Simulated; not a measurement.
The plutonium ion Pu6+, 88 electrons, occupied as [Hg] 5f2 6p5 7p1 (not the ground configuration). All-electron calculation, scalar-relativistic Kohn-Sham, exchange-only LDA, spin-unpolarised, spherical densities, point nucleus. Program: a radial shooting solver on a logarithmic mesh with Libxc functionals.

X-ray form factor f0, the Fourier transform of the density (f0(0) = 88):

sin(theta)/lambda (1/angstrom),f0 (electrons)
0.05,87.153
0.1,84.839
0.15,81.571
0.2,77.834
0.25,73.939
0.3,70.064
0.4,62.822
0.5,56.615
0.6,51.382
0.8,42.915
1,36.370
1.25,30.096
1.5,25.150
2,18.221

Run time: the calculation behind this needed 0.14 s (wall time) on one thread (processor not recorded).
